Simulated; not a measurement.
All-electron atom: Db III in [Rn] 5f14 6d2 7s1 (the NIST ground configuration).

Method: scalar-relativistic Kohn-Sham, PBE, spin-polarised, spherical densities, point nucleus; open shells are filled with parallel spins first (spin-orbit coupling, left out, can overturn this in heavy ions); computed with a radial shooting solver on a logarithmic mesh with Libxc functionals.

Energy parts (hartree):
| part | energy |
|---|---|
| total | -39518.8087 |
| kinetic | 50228.2423 |
| electron-nucleus | -103431.8929 |
| Hartree | 14288.6776 |
| exchange-correlation | -603.8357 |

Orbitals (lengths in bohr, moments of r in powers of bohr; <r^-3> diverges for s and p1/2; r(max) is where P^2 peaks):
orbital  occ.  eigenvalue (hartree)      <r^2>  <r^-3>    r(max)       <r^4>
1s up       1             -5967.888  0.0001741       -  0.006166   9.180e-08
1s down     1             -5967.887  0.0001741       -  0.006166   9.180e-08
2s up       1             -1178.352   0.002557       -   0.03864  0.00001169
2s down     1             -1178.350   0.002557       -   0.03864  0.00001169
2p up       3             -919.3334   0.002515   85550   0.03476  0.00001276
2p down     3             -919.3318   0.002515   85550   0.03476  0.00001276
3s up       1             -310.0857    0.01651       -    0.1108   0.0004134
3s down     1             -310.0852    0.01651       -    0.1108   0.0004134
3p up       3             -240.3507    0.01901   21900    0.1176   0.0005657
3p down     3             -240.3502    0.01901   21900    0.1176   0.0005657
3d up       5             -192.9310    0.01607    2102   0.09690   0.0004479
3d down     5             -192.9299    0.01607    2102   0.09690   0.0004479
4s up       1             -85.50206    0.07432       -    0.2457    0.007868
4s down     1             -85.50063    0.07432       -    0.2457    0.007868
4p up       3             -62.91515    0.09125    6164    0.2703     0.01204
4p down     3             -62.91376    0.09125    6164    0.2703     0.01204
4d up       5             -44.84096    0.09843   552.5    0.2728     0.01469
4d down     5             -44.83932    0.09843   552.5    0.2728     0.01469
4f up       7             -27.16686    0.09106   128.8    0.2316     0.01414
4f down     7             -27.16539    0.09106   128.8    0.2316     0.01414
5s up       1             -20.98915     0.2957       -    0.4951      0.1216
5s down     1             -20.98601     0.2957       -    0.4951      0.1216
5p up       3             -13.64924     0.3900    1660    0.5605      0.2153
5p down     3             -13.64660     0.3900    1660    0.5605      0.2153
5d up       5              -7.30099     0.5166   127.2    0.6210      0.3976
5d down     5              -7.29814     0.5163   127.2    0.6210      0.3967
5f up       7              -1.50822     0.9678   17.96    0.7220       1.798
5f down     7              -1.49750     0.9507   18.13    0.7215       1.707
6s up       1              -3.75205      1.371       -     1.019       2.688
6s down     1              -3.73316      1.359       -     1.018       2.632
6p up       3              -2.00936      2.233   265.7     1.250       7.428
6p down     3              -1.96779      2.190   273.0     1.244       7.124
6d up       2              -0.71434      5.362   9.579     1.767       47.59
6d down     0              -0.64098      5.260   10.08     1.734       46.20
7s up       1              -0.79219      8.283       -     2.453       98.88
7s down     0              -0.71177      8.310       -     2.458       99.96
7p up       0              -0.48688      14.81   35.28     3.265       316.7

The highest occupied level is 6d up at -19.438 eV. Summed over all electrons, <r^2> = 59.82 bohr^2, which gives a Langevin (diamagnetic) susceptibility term of -47.4 x 10^-6 cm^3/mol. The density falls to 0.001 e/bohr^3 at r = 4.08 bohr. Spin moment in Bohr magnetons: 3. For comparison, the ionisation energy in NIST's Atomic Spectra Database is 23 eV (theoretical). In exact Kohn-Sham theory the highest level is minus the ionisation energy, but local and semilocal functionals leave it too shallow, through self-interaction and a potential that decays too fast; potentials with the right tail come closer.

The calculation behind this needed 0.41 s of wall time on one thread of Arm Neoverse V2. The host was shared with other jobs.
